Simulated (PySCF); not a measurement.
# Charge-transfer reorganisation: SMILES C1(=O)C=CC([SiH3])=CC1=O, C6H6O2Si

Molfile (atoms numbered from 1):
```
C6H6O2Si
     RDKit          3D

 15 15  0  0  0  0  0  0  0  0999 V2000
   -3.4868   -0.1449    0.0530 O   0  0  0  0  0  0  0  0  0  0  0  0
   -2.2795   -0.1102    0.0292 C   0  0  0  0  0  0  0  0  0  0  0  0
   -1.4479   -1.2429   -0.4060 C   0  0  0  0  0  0  0  0  0  0  0  0
   -0.1017   -1.1495   -0.4109 C   0  0  0  0  0  0  0  0  0  0  0  0
    0.6255    0.0600    0.0041 C   0  0  0  0  0  0  0  0  0  0  0  0
    2.5125    0.0645   -0.0536 Si  0  0  0  0  0  4  0  0  0  0  0  0
   -0.0596    1.1540    0.4201 C   0  0  0  0  0  0  0  0  0  0  0  0
   -1.5344    1.1742    0.4730 C   0  0  0  0  0  0  0  0  0  0  0  0
   -2.1614    2.1376    0.8441 O   0  0  0  0  0  0  0  0  0  0  0  0
   -1.9730   -2.1504   -0.7189 H   0  0  0  0  0  0  0  0  0  0  0  0
    0.4885   -2.0132   -0.7400 H   0  0  0  0  0  0  0  0  0  0  0  0
    3.0139    1.3923    0.4122 H   0  0  0  0  0  0  0  0  0  0  0  0
    2.9689   -0.2016   -1.4553 H   0  0  0  0  0  0  0  0  0  0  0  0
    3.0406   -1.0286    0.8241 H   0  0  0  0  0  0  0  0  0  0  0  0
    0.4365    2.0772    0.7387 H   0  0  0  0  0  0  0  0  0  0  0  0
  1  2  2  0
  2  3  1  0
  3  4  2  0
  4  5  1  0
  5  6  1  0
  5  7  2  0
  7  8  1  0
  8  9  2  0
  8  2  1  0
  3 10  1  0
  4 11  1  0
  6 12  1  0
  6 13  1  0
  6 14  1  0
  7 15  1  0
M  END
```

Theory: UKS PBE0/def2-SV(P) four-point reorganisation energy, gas phase in PySCF 2.14.0. Geometry: PBE0/def2-SV(P).

(1) What is the inner reorganisation energy for hole transfer, with the ionisation energy?

(2) What is the inner reorganisation energy for electron transfer, with the electron affinity?

## Answers

(1) λ = 0.346 (surface of the oxidised species) + 0.700 (surface of the starting species) = 1.046 eV. The ionisation energy is 9.27 eV vertical and 8.93 eV adiabatic without zero-point energy; at the relaxed geometry of the oxidised species the two energies differ by 8.23 eV. Largest bond changes: C8–C2 1.550 → 1.806 Å, O1–C2 1.208 → 1.169 Å, C8–O9 1.208 → 1.169 Å, C5–Si6 1.888 → 1.921 Å, C2–C3 1.471 → 1.452 Å. ⟨S²⟩ of the relaxed oxidised species 0.758.

(2) λ = 0.261 (surface of the reduced species) + 0.259 (surface of the starting species) = 0.520 eV. The electron affinity is 1.89 eV vertical and 2.15 eV adiabatic without zero-point energy; at the relaxed geometry of the reduced species the two energies differ by 2.41 eV. Largest bond changes: C4–C5 1.471 → 1.430 Å, C8–C2 1.550 → 1.511 Å, C5–Si6 1.888 → 1.850 Å, C8–O9 1.208 → 1.244 Å, C5–C7 1.356 → 1.392 Å. ⟨S²⟩ of the relaxed reduced species 0.767.

The PySCF run behind this (15 atoms in its input) took 5.8 s of wall time on one thread of Arm Neoverse V2, with a peak memory of 0.65 GiB. The host was shared with other jobs.
